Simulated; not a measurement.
Reactions of `C=NC(O)=CF`.

Calculated with an electronic-structure code (gas phase, PBE0-D4/def2-TZVP geometries, no zero-point term in ΔE). CCSD(T)/CBS adds triple-zeta CCSD(T) − MP2 to the extrapolated MP2 energy (def2 sets, frozen cores). This one scheme is used for every species, atoms too. Double bonds are as drawn, so ΔE can hold a change between cis and trans. Functionals use def2-TZVPP. No spin–orbit coupling; open shells (•) take unrestricted orbitals. Spin–orbit coupling would lower the free atoms: a little for C, F, O. One conformer a species, not always the lowest.

```csv
reaction,ωB97M-V (kJ/mol),PBE0-D4 (kJ/mol),PBE-D4 (kJ/mol),r2SCAN-D4 (kJ/mol),CCSD(T)/CBS(def2) (kJ/mol)
`C=N/C(O)=C/F` → `N=C(O)C=CF`,-94,-91,-87,-94,-92
`C=N/C(O)=C/F` → `N#CC(F)CO`,-81,-63,-51,-62,-86
`C=N/C(O)=C/F` → `N/C=C1\OC1F`,50,40,42,45,57
`C=N/C(O)=C/F` + SiH₄ → `C=N/C([SiH3])=C\F` + H₂O,-58,-55,-52,-52,-70
`C=N/C(O)=C/F` + H₂ → `O/C=C\F` + `C=N`,-55,-47,-39,-42,-57
`C=N/C(O)=C/F` → `N#CCOCF`,-65,-47,-36,-46,-68
`C=N/C(O)=C/F` + H₂O → `OC(O)=CF` + `C=N`,16,23,27,24,26
`C=N/C(O)=C/F` → 3 C• + F• + 4 H• + N• + O•,4164,4190,4350,4166,4137
```

Largest T1 diagnostic: 0.014, for `C=N/C(O)=C/F`.

Wall-clock times of runs on species here (2 to 12 atoms): PBE-D4/def2-TZVPP single point (12 runs), 0.1 to 2.9 s each; CCSD(T)/def2-TZVPP single point (12 runs), 0.1 s to 5.3 min each. They ran on 2 to 4 threads of various Arm Neoverse and Intel Xeon processors (where recorded). Some hosts were shared with other jobs. The program was a development build.
